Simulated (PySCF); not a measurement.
Compound: C₆H₆N₂S.
Numbering: `[NH2:1][C:2](=[S:3])[c:4]1[cH:5][cH:6][cH:7][n:8][cH:9]1` (hydrogens: H10, H11 on N1; H12 on C5; H13 on C6; H14 on C7; H15 on C9)

Computed with PBE0-D3(BJ)/def2-SVP geometry optimisation, gas phase in PySCF 2.14.0.

Question: What internal coordinates does the optimisation give?

Answer: 
| bond | length (Å) | order |
| --- | --- | --- |
| N1–C2 | 1.345 | single |
| C2=S3 | 1.653 | double |
| C2–C4 | 1.485 | single |
| C4–C5 | 1.399 | aromatic |
| C5–C6 | 1.387 | aromatic |
| C6–C7 | 1.397 | aromatic |
| C7–N8 | 1.329 | aromatic |
| N8–C9 | 1.328 | aromatic |
| C4–C9 | 1.403 | aromatic |
| N1–H10, N1–H11 | 1.012 | single |
| C5–H12 | 1.093 | single |
| C6–H13 | 1.092 | single |
| C7–H14 | 1.096 | single |
| C9–H15 | 1.097 | single |

Bonds in one row agree within 0.01 Å and their mean is given. Orders are formal, as drawn. A selection of angles:
| angle | degrees |
| --- | --- |
| C2–N1–H10 | 121.8 |
| C2–N1–H11 | 118.0 |
| H10–N1–H11 | 119.0 |
| N1–C2–S3 | 122.2 |
| N1–C2–C4 | 115.4 |
| S3–C2–C4 | 122.4 |
| C2–C4–C5 | 120.8 |
| C2–C4–C9 | 121.9 |
| C5–C4–C9 | 117.3 |
| C4–C5–C6 | 119.0 |
| C4–C5–H12 | 118.6 |
| C6–C5–H12 | 122.4 |
| C5–C6–C7 | 118.6 |
| C5–C6–H13 | 121.0 |
| C7–C6–H13 | 120.4 |
| C6–C7–N8 | 123.3 |
| C6–C7–H14 | 120.3 |
| N8–C7–H14 | 116.5 |
| C7–N8–C9 | 117.9 |
| N8–C9–H15 | 115.8 |
| C4–C9–N8 | 124.0 |
| C4–C9–H15 | 120.2 |

Torsions: N1–C2–C4–C5 154° (antiperiplanar). The mirror-image conformer, all signs reversed, is as good.

The C–C distances run from 1.387 Å (C5–C6, aromatic) to 1.485 Å (C2–C4, drawn single), a spread of 0.098 Å. N1 (nitrogen bound to a thiocarbonyl carbon) is almost planar (angles 121.8°, 119.0° and 118.0°, sum 358.9°, 0.07 Å off the plane of its three neighbours). The 6-membered ring C4–C5–C6–C7–N8–C9 has internal angles of 117.3° to 124.0° (sum 720°, against 720° for a flat polygon); it is planar, 0.01 Å rms from its mean plane, widest ring torsion 1°. N8 (pyridine-type nitrogen) is bent (angle 117.9°). Of the pairs four or more bonds apart, H10···H15 is among the closest relative to their van der Waals radii: 2.14 Å, 89 % of the sum of Bondi's values.

Point group: C1 (no symmetry element, even within 0.4 Å). Not checked by PBE0-D3(BJ)/def2-SVP frequencies. One conformer, not necessarily the lowest.

The PBE0-D3(BJ)/def2-SVP geometry optimisation behind this (15 atoms in its input) needed 70 s of wall time on one thread (processor not recorded).
